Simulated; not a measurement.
Md V, configuration [Rn] 5f11. All-electron calculation, scalar-relativistic Kohn-Sham, exchange-only r2SCAN, spin-polarised, spherical densities, finite nucleus; open shells are filled with parallel spins first (spin-orbit coupling, left out, can overturn this in heavy ions); meta-GGA in the generalised Kohn-Sham scheme; Fermi nuclear charge, rms radius 5.89 fm (estimated from 0.836 A^(1/3) + 0.57 fm). Program: a radial shooting solver on a logarithmic mesh with Libxc functionals.

Unscreened Slater integrals over Kohn-Sham orbitals (hartree). They are taken over the spin-up orbitals. Empty in this configuration: 6d.

F0(5f,5f): 0.91527
F2(5f,5f): 0.45865
F4(5f,5f): 0.30129
F6(5f,5f): 0.22194
F0(5f,6p): 0.69850
F2(5f,6p): 0.29991
G2(5f,6p): 0.17865
G4(5f,6p): 0.13528
F0(5f,6s): 0.80651
G3(5f,6s): 0.23797
F0(5f,6d): 0.53506
F2(5f,6d): 0.17464
F4(5f,6d): 0.091619
G1(5f,6d): 0.082253
G3(5f,6d): 0.067032
G5(5f,6d): 0.052106
F0(6p,6p): 0.60941
F2(6p,6p): 0.33515
F0(6p,6s): 0.66444
G1(6p,6s): 0.40946
F0(6p,6d): 0.49742
F2(6p,6d): 0.24572
G1(6p,6d): 0.27394
G3(6p,6d): 0.17319
F0(6s,6s): 0.74686
F0(6s,6d): 0.52118
G2(6s,6d): 0.13665
F0(6d,6d): 0.43634
F2(6d,6d): 0.23583
F4(6d,6d): 0.15892

Derived for the open shells (J is the average intra-shell exchange parameter used in DFT+U). 5f: F4/F2 = 0.657, F6/F2 = 0.484, J = (286 F2 + 195 F4 + 250 F6)/6435 = 0.03814 hartree.

Time and hardware: the run behind this took 0.31 s (wall time) on one thread (processor not recorded).
